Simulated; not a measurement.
Computed with an electronic-structure code on PBE0-D4/def2-TZVP structures; ΔE is electronic, products minus reactants. CBS: MP2 limit from def2 TZ/QZ plus the TZ coupled-cluster correction, frozen cores. Functionals use def2-TZVPP. One conformer a species, not always the lowest.

Reaction (cleavage of the Si–B bond): `CN(C)B[SiH3]` + `BC[SiH2]S` → `BC[SiH2]S[SiH3]` + `BN(C)C`

```tsv
level	ΔE (kJ/mol)
B2PLYP	-75.0
MP2/def2-TZVPP	-88.2
```

**Question.** What does CCSD(T)/CBS give? (An estimate is asked.)

**Answer.** The calculation gave: -80.3 kJ/mol. The listed levels differ from it by 5.3, -7.9 kJ/mol.

Largest T1 diagnostic among the species: 0.013.

The D4 term adds −10.9 kJ/mol with B3LYP and −5.6 kJ/mol with PBE0; it sums over pairs of atoms, weighted by their polarisabilities, and B3LYP, whose exchange is more repulsive, gets the larger term. From PBE to PBE0 (25 % exact exchange), in def2-TZVPP and without D4, ΔE moves by −5.3 kJ/mol.

B3LYP here is the variant with VWN-RPA as its local correlation; programs differ in this.

CCSD(T)/CBS has its own doubt, a few kJ/mol and more with outer-core shells, so smaller differences from it don't rank the levels.

Wall times of runs on species here (11 to 15 atoms): PBE0-D4/def2-TZVPP single point (4 runs), 2.5 to 6 s each; CCSD(T)/def2-TZVPP single point (4 runs), 3.8 to 17 min each. They ran on 2 to 4 threads of Arm Neoverse V1 or Intel Xeon Platinum 8581C (where recorded). Some hosts were shared with other jobs. The program was a development build.
